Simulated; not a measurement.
Two isomers of CH8OSSi2: A = `[SiH3]OC[SiH2]S`, B = `C[SiH](S)O[SiH3]`.

Computed with an electronic-structure code on PBE0-D4/def2-TZVP structures; ΔE is electronic, products minus reactants. CCSD(T)/CBS is the MP2 limit (def2-TZVPP, def2-QZVPP) plus CCSD(T) − MP2 in def2-TZVPP, frozen cores. Functionals use def2-TZVPP. B3LYP here is the variant with VWN-RPA as its local correlation; programs differ in this. Each species was taken in one conformer, which may not be the lowest.

A:

Z-matrix (Å, degrees):
```
Si
O 1 1.648
H 1 1.481 2 106.3
H 1 1.489 2 110.5 3 -120.1
H 1 1.489 2 110.4 3 120.1
C 2 1.422 1 121.1 3 -179.0
Si 6 1.887 2 107.6 1 178.6
H 6 1.100 2 110.9 1 -61.0
H 6 1.098 2 111.0 1 58.2
S 7 2.132 6 109.8 2 -58.1
H 7 1.485 6 108.7 2 64.4
H 7 1.485 6 110.4 2 -174.9
H 10 1.345 7 92.5 6 51.9
```

B:

```xyz
13

C     0.7118    0.2659   -1.9500
Si    0.9485    0.1901   -0.1129
S     1.2987   -1.8668    0.3668
O    -0.3715    0.7604    0.6686
Si   -1.7600    0.2150    1.3509
H     0.4685    1.2866   -2.2549
H     1.6207   -0.0427   -2.4712
H    -0.1051   -0.3880   -2.2649
H     2.0958    1.0077    0.3468
H     1.6478   -1.6206    1.6406
H    -2.5137   -0.6411    0.3982
H    -1.4635   -0.5671    2.5783
H    -2.5781    1.4005    1.7038
```

(1) Which is lower in electronic energy at CCSD(T)/CBS, and by how much? (An estimate is asked.)

(2) Give E(B) − E(A) in kcal/mol with CCSD(T)/def2-TZVPP, CCSD/def2-TZVPP, ωB97M-V, B3LYP, PBE0-D4, B3LYP-D4, r2SCAN-D4. (An estimate is asked.)

Largest T1 diagnostic: 0.012.

Results:

(1) The calculation gave: B, by 56.7 kcal/mol.

(2) Computed: CCSD(T)/def2-TZVPP -55.7, CCSD/def2-TZVPP -56.1, ωB97M-V -55.8, B3LYP -54.4, PBE0-D4 -54.5, B3LYP-D4 -55.1, r2SCAN-D4 -56.5. None reverses the order clearly.

The D4 term adds −0.8 kcal/mol with B3LYP and −0.4 kcal/mol with PBE0; it sums over pairs of atoms, weighted by their polarisabilities, and B3LYP, whose exchange is more repulsive, gets the larger term. From PBE to PBE0 (25 % exact exchange), in def2-TZVPP and without D4, E(B) − E(A) moves by −2.0 kcal/mol.

Wall-clock times of runs on species here (13 atoms): PBE0-D4/def2-TZVPP single point (2 runs), 6 to 6.5 s each; B3LYP-D4/def2-TZVPP single point (2 runs), 10 s each; B97M-V/def2-TZVPP single point, 16 s; MP2/def2-QZVPP single point (2 runs), 42 to 54 s each; PBE0-D4/def2-TZVP relaxation (2 runs), 72 s to 6.5 min each; CCSD(T)/def2-TZVPP single point (2 runs), 6.6 to 7.1 min each. They ran on 4 threads of Arm Neoverse V1 (where recorded). Some hosts were shared, so the times are rough. The program was a development build.
